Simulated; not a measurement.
Basis-set extrapolation for C₂H₉AlOSi (PBE0-D4/def2-TZVP geometry, frozen core, the Gaussian-basis code of the program). Multiplicity 1, RHF reference.

```
                      def2-TZVPP   def2-QZVPP
                 HF  -686.786088  -686.810538
    MP2 correlation    -0.796835    -0.853025
CCSD(T) correlation    -0.886346      not run
```

Energies in hartree. Use E(X) = E(∞) + A·exp(−7.88·√X) for Hartree–Fock and E(X) = E(∞) + B·X^(−2.97) for correlation, with X = 3 and 4, and add CCSD(T) minus MP2 of the smaller set to the MP2 limit.

**Question.** What is the CCSD(T) energy at the basis-set limit?

**Answer.** HF limit: -686.810538 + (-0.024450) × 0.13774 = -686.81391. MP2 limit: -0.853025 + (-0.056190) × 0.74074 = -0.89465. Higher-order term: -0.886346 − (-0.796835) = -0.08951. Total: -687.79807 hartree, 3.42 eV below CCSD(T)/def2-TZVPP.

Wall-clock times of runs on this molecule (14 atoms): PBE0-D4/def2-TZVPP single point, 4.2 s; CCSD(T)/def2-TZVPP single point, 15 min. They ran on 4 threads of Arm Neoverse V1. The hosts were shared, so the times are rough. The program was a development build.
